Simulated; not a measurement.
Consider the redistribution: `[SiH3][AlH][Br]` + `C[O][Zn][Cl]` → `[SiH3][Zn][Cl]` + `C[O][AlH][Br]`.

Calculated with an electronic-structure code (gas phase, PBE0-D4/def2-TZVP geometries, no zero-point term in ΔE). CCSD(T)/CBS adds triple-zeta CCSD(T) − MP2 to the extrapolated MP2 energy (def2 sets, frozen cores). Functionals use def2-TZVPP. For Br outer-core shells are correlated without core-valence functions, which leaves a few kJ/mol of doubt a bond. Scalar relativity is left out up to krypton. One conformer a species, not always the lowest.

CCSD(T)/CBS gives -146.5 kJ/mol.

Another level gave -144.1 kJ/mol. Which?
A. r2SCAN0-D4/def2-TZVPP
B. RPA@PBE/def2-TZVPP
C. PBE/def2-TZVPP
D. ωB97X-V/def2-TZVPP

C. PBE -144.1, ωB97X-V -148.5, r2SCAN0-D4 -155.7, RPA@PBE/def2-TZVPP -138.7 kJ/mol.

Largest T1 diagnostic among the species: 0.015.

Leaving LDA and LC-ωPBE aside and taking each functional with its dispersion term where it has one, the values, not all of them listed here, spread over 17.7 kJ/mol, from ωB97M-V to revPBE-D4. LDA lies −6.3 kJ/mol from PBE without D4. From PBE to PBE0 (25 % exact exchange), in def2-TZVPP and without D4, ΔE moves by −3.4 kJ/mol.

Wall times of runs on species here (6 to 8 atoms): revPBE-D4/def2-TZVPP single point (4 runs), 1.2 to 2.1 s each; PBE0-D4/def2-TZVP vibrational analysis (4 runs), 68 to 98 s each. They ran on 2 to 4 threads of various AMD EPYC and Arm Neoverse processors. The hosts were shared, so the times are rough. The program was a development build.
